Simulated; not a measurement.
Reactions of CH6O3Si, SMILES `OC(O)O[SiH3]`.

Computed with an electronic-structure code on PBE0-D4/def2-TZVP structures; ΔE is electronic, products minus reactants. CBS: MP2 limit from def2 TZ/QZ plus the TZ coupled-cluster correction, frozen cores. Functionals use def2-TZVPP. For As, Ga, Ge outer-core shells are correlated without core-valence functions, which leaves a few kJ/mol of doubt a bond. Scalar relativity is left out up to krypton. Each species was taken in one conformer, which may not be the lowest.

```tsv
reaction	PBE-D4 (kJ/mol)	CCSD/CBS(def2) (kJ/mol)	ωB97X-V (kJ/mol)	HF/CBS(def2) (kJ/mol)	CCSD(T)/CBS(def2) (kJ/mol)
`OC(O)O[SiH3]` + `O[AsH2]` → `O[AsH][SiH3]` + `OC(O)O`	43	64	64	83	62
`OC(O)O[SiH3]` + `OP[SiH3]` → `OP([SiH3])[SiH3]` + `OC(O)O`	45	70	67	94	66
`OC(O)O[SiH3]` + `[Cl][GaH][Cl]` → `[SiH3][Ga]([Cl])[Cl]` + `OC(O)O`	34	57	58	78	55
`OC(O)O[SiH3]` + `C[NH][AlH][OH]` → `C[NH][AlH][O][SiH3]` + `OC(O)O`	-25	-30	-28	-38	-28
`OC(O)O[SiH3]` + `[OH][GeH3]` → `OC(O)[O][GeH3]` + `O[SiH3]`	-6	-7	-7	-6	-8
`OC(O)O[SiH3]` + `[OH][GeH2][SiH3]` → `[SiH3][O][GeH2][SiH3]` + `OC(O)O`	-14	-20	-17	-26	-19
`OC(O)O[SiH3]` + `CC(=N)O` → `C/C(O)=N\[SiH3]` + `OC(O)O`	32	43	41	48	41
```

Largest T1 diagnostic: 0.014, for `OP([SiH3])[SiH3]`.

Wall times of runs on species here: CCSD(T)/def2-TZVPP single point (17 runs), 2.5 s to 6.8 min each. They ran on 2 to 4 threads of various AMD EPYC, Arm Neoverse and Intel Xeon processors (where recorded), plus one NVIDIA H100 GPU for one of the runs. Some shared hosts and GPUs; development build.
